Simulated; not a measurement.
Reactions of C2H9ClSSi2, SMILES `C[SiH](C)S[SiH2]Cl`.

Gas-phase electronic energies from the program, PBE0-D4/def2-TZVP geometries. CCSD(T)/CBS adds triple-zeta CCSD(T) − MP2 to the extrapolated MP2 energy (def2 sets, frozen cores). This one scheme is used for every species, atoms too. DFT in def2-TZVPP. No spin–orbit coupling; open shells (•) take unrestricted orbitals. Spin–orbit coupling would lower the free atoms: a little for C, Cl, S, Si. Elements past krypton have def2 core potentials. Bonds to Ga, Ge, I are less sure, by a few kJ/mol each and by 10 to 20 or more in all where they break to atoms, as the def2 sets lack core-valence functions. Scalar relativity is left out up to krypton. Each species was taken in one conformer, which may not be the lowest.

```json
{"reaction": "`C[SiH](C)S[SiH2]Cl` → 2 C• + Cl• + 9 H• + S• + 2 Si•", "CCSD(T)/CBS(def2) (kJ/mol)": "5282"}
{"reaction": "`C[SiH](C)S[SiH2]Cl` + `S[Si]S` → `CS[Si]S` + `C[SiH2]S[SiH2]Cl`", "CCSD(T)/CBS(def2) (kJ/mol)": "62"}
{"reaction": "`C[SiH](C)S[SiH2]Cl` + `BN` → `BN[SiH](C)C` + `S[SiH2]Cl`", "CCSD(T)/CBS(def2) (kJ/mol)": "29"}
{"reaction": "`C[SiH](C)S[SiH2]Cl` → `C[SiH2]S[SiH2]Cl` + `[CH2]` (triplet)", "CCSD(T)/CBS(def2) (kJ/mol)": "489"}
{"reaction": "`C[SiH](C)S[SiH2]Cl` + HCl → `C[SiH](Cl)S[SiH2]Cl` + CH₄", "CCSD(T)/CBS(def2) (kJ/mol)": "-103"}
{"reaction": "`C[SiH](C)S[SiH2]Cl` + `[NH2][GaH][CH2]F` → `C[NH][GaH][CH2]F` + `C[SiH2]S[SiH2]Cl`", "CCSD(T)/CBS(def2) (kJ/mol)": "?"}
{"reaction": "`C[SiH](C)S[SiH2]Cl` + HI → `C[SiH](C)I` + `S[SiH2]Cl`", "CCSD(T)/CBS(def2) (kJ/mol)": "?"}
{"reaction": "`C[SiH](C)S[SiH2]Cl` → `C[Si]C` + `S[SiH2]Cl`", "CCSD(T)/CBS(def2) (kJ/mol)": "?"}
{"reaction": "`C[SiH](C)S[SiH2]Cl` + BH₃ → `B[SiH](C)C` + `S[SiH2]Cl`", "CCSD(T)/CBS(def2) (kJ/mol)": "102"}
{"reaction": "`C[SiH](C)S[SiH2]Cl` + `C[O][GeH]([OH])[OH]` → `C[O][GeH]([OH])[O]C` + `C[SiH2]S[SiH2]Cl`", "CCSD(T)/CBS(def2) (kJ/mol)": "110"}
```

Problem. Fill in the missing values. (Estimate.)

Solution. The calculation gave: `C[SiH](C)S[SiH2]Cl` + `[NH2][GaH][CH2]F` → `C[NH][GaH][CH2]F` + `C[SiH2]S[SiH2]Cl`: +92.7 kJ/mol; `C[SiH](C)S[SiH2]Cl` + HI → `C[SiH](C)I` + `S[SiH2]Cl`: -23.7 kJ/mol; `C[SiH](C)S[SiH2]Cl` → `C[Si]C` + `S[SiH2]Cl`: +309.7 kJ/mol.

Largest T1 diagnostic: 0.015, for `S[Si]S`.

Wall-clock times of runs on species here (2 to 15 atoms): PBE0-D4/def2-TZVPP single point (20 runs), 0.2 to 12 s each on 2 to 4 threads, plus one NVIDIA H100 GPU for 3 of the runs; CCSD(T)/def2-TZVPP single point (20 runs), 0.25 s to 12 min each on 2 to 4 threads, plus one NVIDIA H100 GPU for 4 of the runs; PBE0-D4/def2-TZVP relaxation (20 runs), 0.65 to 81 s each on 2 to 4 threads, plus one NVIDIA H100 GPU for 3 of the runs; PBE0-D4/def2-TZVP vibrational analysis (13 runs), 1.5 s to 5.5 min each on 2 to 4 threads. They ran on various AMD EPYC, Arm Neoverse and Intel Xeon processors (where recorded). Some hosts and some GPUs were shared, and the program was a development build.
